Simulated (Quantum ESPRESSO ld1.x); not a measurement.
Species: the californium ion Cf8+. Configuration: [Rn] 6d2 7s2 (not the ground configuration).

All-electron calculation, Dirac Kohn-Sham, PBE, spin-unpolarised, spherical densities, point nucleus; open shells fill j = l - 1/2 first. Program: ld1.x of Quantum ESPRESSO 7.5.

Energy parts (hartree):
part                     energy
total                 -33086.43
kinetic                42284.20
electron-nucleus      -86500.64
Hartree                11662.17
exchange-correlation    -532.16

Orbitals (lengths in bohr, moments of r in powers of bohr):
\begin{tabular}{lrrr}
orbital & occ. & eigenvalue (hartree) & <r^2> \\ \hline
1s1/2 & 2 & -4984.01 & 0.0002170 \\
2s1/2 & 2 & -958.937 & 0.003166 \\
2p1/2 & 2 & -926.172 & 0.002151 \\
2p3/2 & 4 & -732.426 & 0.003310 \\
3s1/2 & 2 & -251.718 & 0.02055 \\
3p1/2 & 2 & -236.929 & 0.01835 \\
3p3/2 & 4 & -191.539 & 0.02440 \\
3d3/2 & 4 & -168.924 & 0.01816 \\
3d5/2 & 6 & -160.089 & 0.01975 \\
4s1/2 & 2 & -71.1305 & 0.09393 \\
4p1/2 & 2 & -64.3681 & 0.09301 \\
4p3/2 & 4 & -52.1331 & 0.1190 \\
4d3/2 & 4 & -41.6268 & 0.1164 \\
4d5/2 & 6 & -39.4331 & 0.1243 \\
4f5/2 & 6 & -25.6176 & 0.1134 \\
4f7/2 & 8 & -25.0143 & 0.1171 \\
5s1/2 & 2 & -20.9481 & 0.3810 \\
5p1/2 & 2 & -18.1776 & 0.4056 \\
5p3/2 & 4 & -14.9577 & 0.5107 \\
5d3/2 & 4 & -10.8736 & 0.5984 \\
5d5/2 & 6 & -10.3661 & 0.6360 \\
6s1/2 & 2 & -7.02473 & 1.473 \\
6p1/2 & 2 & -6.01796 & 1.670 \\
6p3/2 & 4 & -5.19178 & 2.078 \\
6d3/2 & 2 & -3.81267 & 2.790 \\
6d5/2 & 0 & -3.69700 & 2.944 \\
7s1/2 & 2 & -3.14205 & 5.092 \\
7p1/2 & 0 & -2.76744 & 5.914 \\
7p3/2 & 0 & -2.50824 & 7.068 \\
7d3/2 & 0 & -1.98138 & 9.574 \\
7d5/2 & 0 & -1.94189 & 9.954 \\
\end{tabular}

The highest occupied level is 7s1/2 at -85.500 eV. The configuration is held as typed, so some empty levels lie below it. The density falls to 0.001 e/bohr^3 at r = 3.48 bohr.

Cost: the run behind this took 0.96 s on one thread (processor not recorded).
